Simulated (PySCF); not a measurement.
**Po: excitation energy**

Po [Xe] 4f14 5d10 6s2 6p4 (3P) → Po [Xe] 4f14 5d10 6s1 6p4 6d1 (high-spin determinant), as a difference of total energies. Calculation: PySCF 2.14, in aug-cc-pwCVTZ-DK3 (11s10p8d5f1g, 125 functions); the spin-free X2C one-electron Hamiltonian (Gaussian nucleus). Correlated levels: valence: [Xe] 4f14 5d10 frozen; valence and next inner shell: [Kr] 4d10 4f14 frozen. The calculations carry no spin-orbit coupling.

```csv
method,excitation energy (cm⁻¹)
UHF,138380
LDA,148940
PBE,145400
PBE0,145530
r2SCAN,145770
MP2 (valence),140510
SCS-MP2 (valence),141530
MP2 (valence and next inner shell),147090
SCS-MP2 (valence and next inner shell),146580
```

Spin-orbit coupling is strong in these open shells (close to jj coupling). The scalar numbers leave it out and a first-order estimate fails, so it can dominate the gap to the real levels.

The upper state lies above the first ionisation limit, where it may autoionise and the basis confines it.

The promoted electron is Rydberg-like, and one or two diffuse shells describe it only roughly, which tends to raise the upper state.

One determinant can mix LS terms or lose the atom's symmetry, so its energy needn't be that of a pure term.
